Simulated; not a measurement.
Reactions of C$_{2}$H$_{7}$NO$_{2}$Si, SMILES `C[SiH](O)C(N)=O`.

Program: an electronic-structure code. Geometries: PBE0-D4/def2-TZVP. ΔE: electronic, gas phase. CBS: MP2 limit from def2 TZ/QZ plus the TZ coupled-cluster correction, frozen cores. This one scheme is used for every species. DFT in def2-TZVPP. def2 core potentials past Kr. For Ge, I outer-core shells are correlated without core-valence functions, which leaves a few kJ/mol of doubt a bond. Scalar relativity is left out up to krypton. One conformer a species, not always the lowest.

```csv
reaction,CCSD(T)/CBS(def2) (kcal/mol)
`C[SiH](O)C(N)=O` + `C[SiH2][GeH2][OH]` → `C[SiH](O)[GeH2][OH]` + `C[SiH2]C(N)=O`,?
`C[SiH](O)C(N)=O` → `CC(=N)O[SiH2]O`,-12.1
`C[SiH](O)C(N)=O` + PH₃ → `C[SiH](O)P` + `NC=O`,?
`C[SiH](O)C(N)=O` → `OC/C(O)=N\[SiH3]`,47.9
`C[SiH](O)C(N)=O` + silanol → `C[SiH](O)O[SiH3]` + `NC=O`,-33.0
`C[SiH](O)C(N)=O` + NH₃ → `C[SiH](N)O` + `NC=O`,?
`C[SiH](O)C(N)=O` + HI → `C[SiH](O)I` + `NC=O`,-24.7
`C[SiH](O)C(N)=O` → `NC=O` + `C[Si]O`,43.5
`C[SiH](O)C(N)=O` → `C=C[Si](N)(O)O`,-39.5
`C[SiH](O)C(N)=O` → `OCN1CO[SiH2]1`,41.2
```

Problem. Fill in the missing values. (An estimate is asked.)

Solution. The program gave: `C[SiH](O)C(N)=O` + `C[SiH2][GeH2][OH]` → `C[SiH](O)[GeH2][OH]` + `C[SiH2]C(N)=O`: +4.2 kcal/mol; `C[SiH](O)C(N)=O` + PH₃ → `C[SiH](O)P` + `NC=O`: -5.6 kcal/mol; `C[SiH](O)C(N)=O` + NH₃ → `C[SiH](N)O` + `NC=O`: -16.1 kcal/mol.

Largest T1 diagnostic: 0.016, for `NC=O`.

Wall-clock times of runs on species here (2 to 13 atoms): PBE0-D4/def2-TZVPP single point (18 runs), 0.3 to 11 s each on 2 to 4 threads, plus one NVIDIA H100 GPU for 7 of the runs; PBE0-D4/def2-TZVP relaxation (18 runs), 1.9 s to 4 min each on 2 to 4 threads, plus one NVIDIA H100 GPU for 7 of the runs. They ran on various AMD EPYC, Arm Neoverse and Intel Xeon processors (where recorded). Some hosts and some GPUs were shared, and the program was a development build.
